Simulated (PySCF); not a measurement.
Finite-field polarisability of As²⁺ (arsenic, charge +2)

[Ar] 3d10 4s2 4p1, 2P determinant. Computed with PySCF 2.14 in aug-cc-pVTZ-PP with ECP10MDF (6s5p4d2f, 55 functions), with scalar relativity through the core potential. Frozen: 3s2 3p6 3d10. Energy changes in a uniform field (μhartree):

| axis | F (au) | HF | MP2 | CCSD | CCSD(T) |
| --- | --- | --- | --- | --- | --- |
| x | 0.0043 | -100.484 | -98.492 | -97.671 | -97.624 |
| x | 0.0086 | -401.968 | -394.001 | -390.714 | -390.528 |
| y | 0.0043 | -99.470 | -97.833 | -97.205 | -97.194 |
| y | 0.0086 | -398.001 | -391.458 | -388.944 | -388.901 |

By symmetry the remaining axis equals x.

Problem. Derive α along x at CCSD(T) from the two fields.

Solution. With ΔE = −αF²/2 − γF⁴/24, α = −(16 ΔE(F) − ΔE(2F))/(6F²) = 10.56 bohr³.

Problem. And the mean polarisability at each level?

Solution. The components xx, yy, zz at CCSD(T) are 10.56, 10.51, 10.56, the third axis being equal by symmetry to one of the two computed. Means: HF 10.83, MP2 10.63, CCSD 10.55, CCSD(T) 10.54 bohr³.
